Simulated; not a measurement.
`CB([SiH3])S` + HCl → `CB([SiH3])Cl` + H₂S at 298.15 K and 1 bar (ligand exchange at a B–S bond).

Calculated with an electronic-structure code (gas phase, PBE0-D4/def2-TZVP geometries, no zero-point term in ΔE). CCSD(T)/CBS adds triple-zeta CCSD(T) − MP2 to the extrapolated MP2 energy (def2 sets, frozen cores). This one scheme is used for every species. Each species was taken in one conformer, which may not be the lowest.

```json
{"species": "`CB([SiH3])S`", "CCSD(T)/CBS energy (Eh)": "-753.93554", "H − E (kJ/mol)": "218.9", "S (J/(mol·K))": "352.5"}
{"species": "HCl", "CCSD(T)/CBS energy (Eh)": "-460.38127", "H − E (kJ/mol)": "26.6", "S (J/(mol·K))": "186.8"}
{"species": "`CB([SiH3])Cl`", "CCSD(T)/CBS energy (Eh)": "-815.34368", "H − E (kJ/mol)": "193.8", "S (J/(mol·K))": "359.2"}
{"species": "H₂S", "CCSD(T)/CBS energy (Eh)": "-398.97279", "H − E (kJ/mol)": "49.9", "S (J/(mol·K))": "205.7"}
```

H − E and S are ideal-gas, rigid-rotor, harmonic terms from PBE0-D4/def2-TZVP, for one conformer and one mirror image of each species. 1 Eh = 2625.50 kJ/mol, R = 8.31446 J/(mol·K).

Problem. By hand: ΔE, ΔH, ΔS and ΔG.

Solution. ΔE = (-815.34368) + (-398.97279) − (-753.93554) − (-460.38127) = 0.00034 Eh = 0.9 kJ/mol. Δ(H − E) = 193.8 + 49.9 − 218.9 − 26.6 = -1.8, so ΔH = -0.9 kJ/mol. ΔS = 359.2 + 205.7 − 352.5 − 186.8 = 25.6 J/(mol·K). ΔG = -0.9 − 298.15 × (25.6)/1000 = -8.5 kJ/mol.

Problem. By hand: the equilibrium constant, and the temperature at which ΔG would vanish if ΔH and ΔS stayed fixed.

Solution. log₁₀ K = −ΔG/(RT ln 10) = 1.5. ΔH and −TΔS have one sign here, so there is no such temperature.

TΔS isn't small against ΔH here. A doubt of 5 kJ/mol in ΔE shifts log₁₀ K by 0.9 here. Other conformers and mirror images would add mixing entropy, several J/(mol·K) or more a flexible species. Modes under 60 cm⁻¹, often nearly free rotors, make the harmonic entropy too high. These are equilibria of isolated gas molecules and say nothing of rates. Largest T1 diagnostic: 0.014 (customary marks: 0.02 for closed shells, 0.045 for open ones).

Wall-clock times of runs on species here (2 to 11 atoms): PBE0-D4/def2-TZVP relaxation (4 runs), 0.6 s to 4.2 min each; PBE0-D4/def2-TZVP vibrational analysis (4 runs), 1.5 s to 7.9 min each. They ran on 2 threads of AMD EPYC 7R32 (where recorded). Some hosts were shared, and the program was a development build.
